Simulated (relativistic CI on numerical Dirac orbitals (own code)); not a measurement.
**Electric-dipole transitions in Lv LXIV**

Method of calculation: Dirac-Coulomb-Breit CI, KLI orbitals optimised for each configuration, model QED, unscaled Slater integrals (own radial code, finite nucleus).

Configurations in the expansion (outside the closed core [Ar] 3d10): 4s2 4p6 4d10 4f7, 4s2 4p6 4d9 4f8, 4s2 4p6 4d10 4f6 5s, 4s2 4p5 4d10 4f8, 4s2 4p6 4d10 4f5 5s2, 4s2 4p6 4d10 4f6 5p, 4s 4p6 4d10 4f8, 4s2 4p6 4d10 4f6 6s, 4p6 4d10 4f9, 4p6 4d10 4f7 5s2. Levels of other configurations are missing.

```
λ vac (Å)                           Lower                          Upper   A (s⁻¹)  log gf  S velocity/length
   21.854    4s2 4p6 4d10 4f7 4D°_7/2 [1]   4s2 4p6 4d9 4f8 4F_9/2 [399]  1.91e+10   -1.86               0.84
   21.870    4s2 4p6 4d10 4f7 4D°_7/2 [1]   4s2 4p6 4d9 4f8 4D_7/2 [398]  2.32e+10   -1.88               0.92
   22.031    4s2 4p6 4d10 4f7 4D°_7/2 [1]   4s2 4p6 4d9 4f8 4D_5/2 [383]  1.03e+12   -0.35               0.85
   22.064    4s2 4p6 4d10 4f7 4D°_7/2 [1]   4s2 4p6 4d9 4f8 4D_7/2 [380]  2.95e+11   -0.76               0.85
   22.066    4s2 4p6 4d10 4f7 4D°_7/2 [1]   4s2 4p6 4d9 4f8 4F_5/2 [379]  6.51e+11   -0.55               0.84
   22.111    4s2 4p6 4d10 4f7 4D°_7/2 [1]   4s2 4p6 4d9 4f8 4F_7/2 [371]  8.14e+11   -0.32               0.85
   22.168    4s2 4p6 4d10 4f7 4D°_7/2 [1]   4s2 4p6 4d9 4f8 4P_5/2 [366]  7.06e+12    0.49               0.83
   22.179    4s2 4p6 4d10 4f7 4D°_7/2 [1]   4s2 4p6 4d9 4f8 4D_7/2 [365]  8.25e+12    0.69               0.86
   22.273    4s2 4p6 4d10 4f7 4D°_7/2 [1]   4s2 4p6 4d9 4f8 6D_9/2 [359]  1.48e+10   -1.96               0.83
   22.537    4s2 4p6 4d10 4f7 4D°_7/2 [1]   4s2 4p6 4d9 4f8 6P_7/2 [347]  1.98e+10   -1.92               0.88
   22.858    4s2 4p6 4d10 4f7 4D°_7/2 [1]   4s2 4p6 4d9 4f8 4F_9/2 [343]  4.97e+12    0.59               0.89
   23.556    4s2 4p6 4d10 4f7 6P°_7/2 [2]   4s2 4p6 4d9 4f8 4F_9/2 [399]  4.23e+11   -0.45               0.88
   23.688    4s2 4p6 4d10 4f7 4D°_7/2 [1]   4s2 4p6 4d9 4f8 4F_9/2 [338]  4.24e+10   -1.45               0.90
   23.832    4s2 4p6 4d10 4f7 6P°_7/2 [2]   4s2 4p6 4d9 4f8 2G_9/2 [375]  6.01e+10   -1.29               0.89
   23.892    4s2 4p6 4d10 4f7 6P°_7/2 [2]   4s2 4p6 4d9 4f8 4G_9/2 [369]  2.29e+10   -1.71               0.89
   23.912    4s2 4p6 4d10 4f7 4H°_9/2 [3]  4s2 4p6 4d9 4f8 4G_11/2 [400]  2.26e+10   -1.63               0.92
   23.913    4s2 4p6 4d10 4f7 4H°_9/2 [3]   4s2 4p6 4d9 4f8 4F_9/2 [399]  7.00e+10   -1.22               0.84
   24.027    4s2 4p6 4d10 4f7 4H°_9/2 [3]  4s2 4p6 4d9 4f8 6G_11/2 [388]  6.35e+10   -1.18               0.90
   24.043    4s2 4p6 4d10 4f7 6P°_7/2 [2]   4s2 4p6 4d9 4f8 6D_9/2 [359]  9.28e+10   -1.09               0.90
   24.127    4s2 4p6 4d10 4f7 4H°_9/2 [3]  4s2 4p6 4d9 4f8 4G_11/2 [382]  7.84e+10   -1.09               0.89
   24.168   4s2 4p6 4d10 4f7 2H°_11/2 [6]  4s2 4p6 4d9 4f8 4G_11/2 [400]  3.04e+10   -1.50               0.86
   24.177    4s2 4p6 4d10 4f7 4H°_9/2 [3]  4s2 4p6 4d9 4f8 4G_11/2 [377]  7.21e+10   -1.12               0.91
   24.180   4s2 4p6 4d10 4f7 2L°_17/2 [5]  4s2 4p6 4d9 4f8 4L_19/2 [385]  3.80e+10   -1.18               0.90
   24.180    4s2 4p6 4d10 4f7 6P°_7/2 [2]   4s2 4p6 4d9 4f8 4G_9/2 [354]  7.00e+10   -1.21               0.88
   24.184    4s2 4p6 4d10 4f7 4F°_5/2 [4]   4s2 4p6 4d9 4f8 4D_7/2 [380]  4.30e+10   -1.52               0.81
   24.190    4s2 4p6 4d10 4f7 4D°_7/2 [1]   4s2 4p6 4d9 4f8 4F_9/2 [334]  1.99e+11   -0.76               0.90
   24.195    4s2 4p6 4d10 4f7 2F°_7/2 [7]   4s2 4p6 4d9 4f8 4F_9/2 [399]  1.16e+11   -0.99               0.89
   24.211   4s2 4p6 4d10 4f7 2H°_11/2 [6]  4s2 4p6 4d9 4f8 2I_13/2 [396]  1.51e+10   -1.73               0.92
   24.241    4s2 4p6 4d10 4f7 4F°_5/2 [4]   4s2 4p6 4d9 4f8 4F_7/2 [371]  4.05e+10   -1.54               0.85
   24.246    4s2 4p6 4d10 4f7 2F°_7/2 [7]   4s2 4p6 4d9 4f8 2G_9/2 [394]  3.63e+10   -1.50               0.91
   24.323    4s2 4p6 4d10 4f7 4F°_5/2 [4]   4s2 4p6 4d9 4f8 4D_7/2 [365]  2.22e+10   -1.80               1.20
   24.330   4s2 4p6 4d10 4f7 2L°_17/2 [5]  4s2 4p6 4d9 4f8 4L_19/2 [370]  4.45e+10   -1.10               0.96
   24.357   4s2 4p6 4d10 4f7 2H°_11/2 [6]  4s2 4p6 4d9 4f8 4H_13/2 [386]  1.62e+10   -1.70               0.91
   24.379    4s2 4p6 4d10 4f7 4H°_9/2 [3]  4s2 4p6 4d9 4f8 6F_11/2 [362]  4.74e+10   -1.30               0.90
   24.387   4s2 4p6 4d10 4f7 2I°_13/2 [8]  4s2 4p6 4d9 4f8 4I_15/2 [387]  5.09e+10   -1.14               0.90
   24.438    4s2 4p6 4d10 4f7 2G°_9/2 [9]  4s2 4p6 4d9 4f8 6G_11/2 [388]  2.35e+10   -1.60               0.91
   24.486    4s2 4p6 4d10 4f7 4H°_9/2 [3]  4s2 4p6 4d9 4f8 6F_11/2 [356]  4.37e+10   -1.33               0.89
   24.583  4s2 4p6 4d10 4f7 4I°_15/2 [11]  4s2 4p6 4d9 4f8 4I_15/2 [387]  2.55e+10   -1.43               0.88
   24.611  4s2 4p6 4d10 4f7 4H°_11/2 [12]  4s2 4p6 4d9 4f8 2I_13/2 [396]  7.73e+10   -1.01               0.92
   24.663    4s2 4p6 4d10 4f7 4H°_9/2 [3]  4s2 4p6 4d9 4f8 6G_11/2 [349]  1.28e+10   -1.85               0.91
   24.754    4s2 4p6 4d10 4f7 4F°_5/2 [4]   4s2 4p6 4d9 4f8 6P_7/2 [347]  2.18e+10   -1.79               0.85
   24.793   4s2 4p6 4d10 4f7 2L°_17/2 [5]  4s2 4p6 4d9 4f8 4L_19/2 [348]  1.43e+10   -1.58               0.92
   24.961  4s2 4p6 4d10 4f7 2I°_13/2 [14]  4s2 4p6 4d9 4f8 4I_15/2 [378]  2.41e+10   -1.44               0.86
   27.560   4s2 4p6 4d10 4f7 2L°_17/2 [5]  4s2 4p6 4d9 4f8 6I_17/2 [328]  1.13e+10   -1.64               0.66
   27.574  4s2 4p6 4d10 4f7 2O°_23/2 [28]  4s2 4p6 4d9 4f8 4N_23/2 [346]  1.86e+10   -1.29               0.71
```

Terms are leading LS components. Brackets give the number of a level in order of energy, since labels repeat. The list gives strong lines, with weight on those to low levels, among the lowest 400 of 8893 levels, so that lines to higher ones, which can be the strongest, are missing. Levels whose partners in the same complex of configurations lie outside the list can be far off, and so can their lines. Rates are taken at the computed energies, electric ones in the length gauge. A velocity-to-length ratio far from 1 marks an uncertain rate.

At this charge energies of transitions that change n are usually good to better than 1 %, and those within a shell (Δn = 0) to a few per cent.

LS names give the leading component of a level, which can be under half, so a name can repeat, a term be missing and a line seem to break the LS rules.

Cost: the calculation behind this took 11 s on one thread (processor not recorded).
